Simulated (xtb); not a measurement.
Someone meant to run GFN2-xTB (xtb) on F₄Te, singlet, at a GFN2-xTB geometry, atoms displaced at random by about 0.06 Å a coordinate.

xtb was given this input:
```
$ xtb mol.xyz --gfn 2 --chrg 0 --uhf 0 --opt --alpb methannol --json

# file mol.xyz
5

Te     0.05556234    -0.04064907     0.28867797
F      1.14286093     1.46582125    -0.47473930
F      1.38937522    -1.04102856    -0.42131842
F     -1.02269813    -1.42079719    -0.55609435
F     -1.45478078     1.06919105    -0.47492293
```

It wrote (shortened):

```
   ID    Z sym.   atoms
    1   52 Te     1
    2    9 F      2-5

           -------------------------------------------------
          |                Calculation Setup                |
           -------------------------------------------------

########################################################################
[ERROR] Program stopped due to fatal error
-2- Could not setup defaults
-1- solv_model_loadInternalParam: solvent: 'methannol' is not parametrized
########################################################################
```

Why isn't this the intended calculation, and what should change?

The solvent name is misspelt. The program stops before any SCF cycle: `-1- solv_model_loadInternalParam: solvent: 'methannol' is not parametrized`. Mend: a solvent from the ALPB list, or none as in the mended run.
```diff
-$ xtb mol.xyz --gfn 2 --chrg 0 --uhf 0 --opt --alpb methannol --json
+$ xtb mol.xyz --gfn 2 --chrg 0 --uhf 0 --opt --json
```
The mended run, without solvent, converges to -22.10674 Eh at a square-pyramidal geometry with four equal Te–F bonds, not the seesaw shape known for gas-phase TeF₄.
